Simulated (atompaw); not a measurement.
**iron: PAW (atompaw) pseudisation with LDA (PW92), scalar-relativistic reference atom.**

Input for atompaw 4.2.0.5:

```
Fe 26
LDA-PW scalarrelativistic loggrid 1500 logderivrange -9 5 351
4 4 3 0 0 0
4 0 1.5
4 1 0.5
3 2 6
0 0 0
c
c
v
v
c
v
v
v
2
1.70 1.30 1.20 1.30
n
n
y
3.25
n
custom rrkj gramschmidtortho sinc
3 0 troulliermartins
1.35
1.70
1.10
1.50
1.70
1.70
PWSCFOUT
UPFDX 0.0125d0 UPFXMIN -7.d0 UPFZMESH 26.d0
END
```

Command:

```bash
atompaw < Fe.input > Fe.log
```

Resulting log (summary file):

```
[... start of the log left out ...]
   Valence                  :     -323.86437064812566

 PAW parameters:
       lmax =            2
         rc =    1.7049393042408409
        irc =         1036
   rc_shape =    1.3074408448104506
    rc_vloc =    1.2033541374284615
    rc_core =    1.3074408448104506
   Vloc: Norm-conserving Troullier-Martins with l= 3;e=   0.0000E+00
   Projector type: RRKJ pseudization + Gram-Schmidt ortho.
   Sinc^2 compensation charge shape zeroed at   1.3074E+00

 Number of basis functions     6
 No.   n  nodes  l      Energy         Cp coeff         Occ
  1    3    2    0   -0.6939347E+01  0.1000000E+01  0.2000000E+01
  2    4    3    0   -0.4450094E+00 -0.1326296E+00  0.1500000E+01
  3    3    1    1   -0.4471030E+01  0.1000000E+01  0.6000000E+01
  4    4    2    1   -0.1381566E+00 -0.5383569E+00  0.5000000E+00
  5    3    0    2   -0.6339156E+00  0.1000000E+01  0.6000000E+01
  6  999    1    2    0.3250000E+01 -0.5382057E+00  0.0000000E+00

 Eigenvalues of overlap operator (in the basis of projectors):
    1       -8.69629771E-01
    2       -5.65115033E-02
    3        1.65927992E+00
    4        2.45497198E+00
    5        2.27293002E+01
    6        7.73845267E+03

The overlap operator has at least one negative eigenvalue!
It might be not positive definite...
Program is stopping.
This probably means that your projectors are too similar
or that your PAW basis is incomplete.
Advice: try to change your input parameters (f.i. : reference energies).
```

The run stopped because the overlap operator built from these waves and projectors is not positive definite.

The run took about 7.2 s on one core of a shared server CPU.
